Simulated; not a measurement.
Values are calculated unless marked as measured or tabulated.
Species: Ag1.75+. Configuration: [Kr] 4d(up 5, down 4.25) (fractional occupations, a model configuration).

Code: a radial shooting solver on a logarithmic mesh with Libxc functionals. Model: scalar-relativistic Kohn-Sham, SCAN, spin-polarised, spherical densities, finite nucleus; meta-GGA in the generalised Kohn-Sham scheme; Fermi nuclear charge, rms radius 4.5454 fm.

Energy parts (eV):
total: -144661.047
kinetic: 150289.377
electron-nucleus: -348823.797
Hartree: 57941.523
exchange-correlation: -4068.150

Orbitals (lengths in bohr, moments of r in powers of bohr; <r^-3> diverges for s and p1/2):
\begin{tabular}{lrrrr}
orbital & occ. & eigenvalue (eV) & <r^-3> & <r^4> \\ \hline
1s up & 1 & -25398.12 & - & 4.459e-06 \\
1s down & 1 & -25398.12 & - & 4.459e-06 \\
2s up & 1 & -3770.883 & - & 0.0007911 \\
2s down & 1 & -3770.728 & - & 0.0007910 \\
2p up & 3 & -3380.780 & 3779 & 0.0005687 \\
2p down & 3 & -3380.654 & 3779 & 0.0005687 \\
3s up & 1 & -712.9363 & - & 0.03664 \\
3s down & 1 & -712.8712 & - & 0.03663 \\
3p up & 3 & -583.6285 & 677.5 & 0.03939 \\
3p down & 3 & -583.5453 & 677.4 & 0.03938 \\
3d up & 5 & -380.6897 & 92.16 & 0.03809 \\
3d down & 5 & -380.5396 & 92.15 & 0.03806 \\
4s up & 1 & -117.0858 & - & 1.341 \\
4s down & 1 & -116.3491 & - & 1.339 \\
4p up & 3 & -79.5325 & 109.7 & 2.048 \\
4p down & 3 & -78.7708 & 110.0 & 2.050 \\
4d up & 5 & -25.9525 & 9.174 & 8.338 \\
4d down & 4.25 & -25.2447 & 9.126 & 8.616 \\
\end{tabular}

The highest occupied level is 4d down at -25.245 eV. The density falls to 0.001 e/bohr^3 at r = 3.34 bohr.

The calculation behind this took 0.41 s (wall time) on one thread (processor not recorded).
